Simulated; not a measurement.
Reactions of C2H10Si2, SMILES `CC([SiH3])[SiH3]`.

Computed with an electronic-structure code on PBE0-D4/def2-TZVP structures; ΔE is electronic, products minus reactants. CCSD(T)/CBS adds triple-zeta CCSD(T) − MP2 to the extrapolated MP2 energy (def2 sets, frozen cores). This one scheme is used for every species. Functionals use def2-TZVPP. def2 core potentials past Kr. For As, Br, Ga, Sn, Te outer-core shells are correlated without core-valence functions, which leaves a few kJ/mol of doubt a bond. Scalar relativity is left out up to krypton. Each species was taken in one conformer, which may not be the lowest.

```json
{"reaction": "`CC([SiH3])[SiH3]` + H₂Te → `[SiH3]C([SiH3])[TeH]` + CH₄", "CCSD(T)/CBS(def2) (kJ/mol)": "?"}
{"reaction": "`CC([SiH3])[SiH3]` → `C[SiH](C)[SiH3]`", "CCSD(T)/CBS(def2) (kJ/mol)": "-52"}
{"reaction": "`CC([SiH3])[SiH3]` → `CC[SiH2][SiH3]`", "CCSD(T)/CBS(def2) (kJ/mol)": "-2"}
{"reaction": "`CC([SiH3])[SiH3]` + HBr → `CC([SiH3])Br` + SiH₄", "CCSD(T)/CBS(def2) (kJ/mol)": "44"}
{"reaction": "`CC([SiH3])[SiH3]` + `[OH][Ga]([Cl])[Cl]` → `[SiH3][O][Ga]([Cl])[Cl]` + `CC[SiH3]`", "CCSD(T)/CBS(def2) (kJ/mol)": "?"}
{"reaction": "`CC([SiH3])[SiH3]` + H₂S → `CC([SiH3])S` + SiH₄", "CCSD(T)/CBS(def2) (kJ/mol)": "45"}
{"reaction": "`CC([SiH3])[SiH3]` + `OC(O)Cl` → `OC(Cl)O[SiH3]` + `CC[SiH3]`", "CCSD(T)/CBS(def2) (kJ/mol)": "-85"}
{"reaction": "`CC([SiH3])[SiH3]` + `[NH2][SnH3]` → `[SiH3][NH][SnH3]` + `CC[SiH3]`", "CCSD(T)/CBS(def2) (kJ/mol)": "?"}
{"reaction": "`CC([SiH3])[SiH3]` + `OC(F)(F)F` → `FC(F)(F)O[SiH3]` + `CC[SiH3]`", "CCSD(T)/CBS(def2) (kJ/mol)": "-84"}
{"reaction": "`CC([SiH3])[SiH3]` + `[SiH3]C[AsH2]` → `[SiH3]C[AsH][SiH3]` + `CC[SiH3]`", "CCSD(T)/CBS(def2) (kJ/mol)": "-27"}
```

Question: Fill in the missing values. (Estimate.)

Answer: The calculation gave: `CC([SiH3])[SiH3]` + H₂Te → `[SiH3]C([SiH3])[TeH]` + CH₄: -42.0 kJ/mol; `CC([SiH3])[SiH3]` + `[OH][Ga]([Cl])[Cl]` → `[SiH3][O][Ga]([Cl])[Cl]` + `CC[SiH3]`: -97.9 kJ/mol; `CC([SiH3])[SiH3]` + `[NH2][SnH3]` → `[SiH3][NH][SnH3]` + `CC[SiH3]`: -59.5 kJ/mol.

Largest T1 diagnostic: 0.013, for `[NH2][SnH3]`.

Wall-clock times of runs on species here (2 to 14 atoms): PBE0-D4/def2-TZVPP single point (22 runs), 0.25 to 6 s each; PBE0-D4/def2-TZVP relaxation (22 runs), 0.6 s to 1.9 min each; PBE0-D4/def2-TZVP vibrational analysis (20 runs), 1.5 s to 3.6 min each; CCSD(T)/def2-TZVPP single point (22 runs), 0.3 s to 6.6 min each. They ran on 2 to 4 threads of various AMD EPYC, Arm Neoverse and Intel Xeon processors (where recorded). Some hosts were shared with other jobs. The program was a development build.
